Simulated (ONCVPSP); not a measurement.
**Po: variants of one ONCV potential**

Base potential:

ONCVPSP 4.0.1 input, shortened (lines: element, Z, core and valence counts, functional; n l f; lmax; l rc ep ncon nbas qcut; lloc lpopt rc5 dvloc0; l nproj debl; icmod fcfact rcfact), PBE, scalar-relativistic:

```
  Po 84.00   10    5        4      upf
    1    0    2.00
    2    0    2.00
    2    1    6.00
    3    0    2.00
    3    1    6.00
    3    2   10.00
    4    0    2.00
    4    1    6.00
    4    2   10.00
    4    3   14.00
    5    0    2.00
    5    1    6.00
    5    2   10.00
    6    0    2.00
    6    1    4.00
    2
    0    1.45    0.00    4    7    8.40
    1    1.15    0.00    4    7   11.70
    2    1.15    0.00    3    8   11.60
    2    5    1.15    0.00
    0    2    3.00
    1    2    0.90
    2    0    1.80
    1    0.35    0.00
```

All-electron outer shells of the reference configuration (PBE, scalar-relativistic, ld1.x):

```
shell  level (eV)  outermost node (bohr)  outermost maximum (bohr)
   4d     -458.93                   0.18                      0.38
   4f     -173.13                      –                      0.34
   5s     -171.91                   0.43                      0.76
   5p     -106.19                   0.47                      0.83
   5d      -33.23                   0.50                      0.99
   6s      -16.91                   0.96                      1.79
   6p       -5.62                   1.11                      2.30
```

Cutoffs, loose and tight: the cutoffs (Ha) at which the residual kinetic energy of the hardest occupied pseudo-wave falls to 1 and 0.1 mHa per electron. They do not see the model core or the augmentation charge, which bear on the density cutoff. Test errors are all-electron minus pseudo excitation energies from the reference, over the configurations 5s2 5p6 5d10 6s2 6p3; 5s2 5p6 5d10 6s2 6p2; 5s2 5p6 5d10 6s2 6p1; 5s2 5p6 5d10 6s2 6p0. A dash means not determined; rows that change the core or the reference have their own tests.

| change | outcome | cutoff, loose | cutoff, tight | bound ghosts | GHOST(+) flags above zero | largest test error (meV) |
| --- | --- | --- | --- | --- | --- | --- |
| base | generated | 53 Ha | 61 Ha | none | s | -29 |
| all radii but the core radius scaled by about 0.82 (s 1.18, p 0.94, d 0.94 bohr) | generated | 59 Ha | 89 Ha | none | none | -40 |
| all radii but the core radius scaled by about 0.85 (s 1.22, p 0.98, d 0.98 bohr) | generated | 59 Ha | 80 Ha | none | none | -40 |
| all radii but the core radius scaled by about 0.94 (s 1.38, p 1.08, d 1.08 bohr) | generated | 56 Ha | 64 Ha | none | none | -39 |
| all radii but the core radius scaled by about 1.10 (s 1.60, p 1.26, d 1.26 bohr) | generated | 48 Ha | 56 Ha | none | s | -42 |
| all radii but the core radius scaled by about 1.17 (s 1.70, p 1.34, d 1.34 bohr) | generated | 44 Ha | 52 Ha | none | none | -43 |
| all radii but the core radius scaled by about 1.25 (s 1.82, p 1.44, d 1.44 bohr) | generated | 41 Ha | 50 Ha | none | none | -45 |
| all radii but the core radius scaled by about 1.32 (s 1.92, p 1.52, d 1.52 bohr) | generated | 41 Ha | 49 Ha | none | none | -94 |

Reading the sweep of the scale of all radii but the core radius (base = 1) (base included, trends over the rows without a ghost): The loose cutoff falls from 59 Ha at 0.82 to 41 Ha at 1.32. A larger radius leaves more room for a smooth pseudo-wave, so fewer plane waves are needed; a smaller one forces it to follow the all-electron wave where it bends sharply. The median size of the test errors (rows with all tests solved) rises from 17.3 meV at 0.82 to 45.2 meV at 1.32, with one reversal. More of the atom is replaced by a form fitted at one configuration, so other configurations suffer as the radius grows.

Time and hardware: 8 timed runs behind this took 4.8 to 5.1 s of wall time each (median 4.9 s), on one thread (processor not recorded).
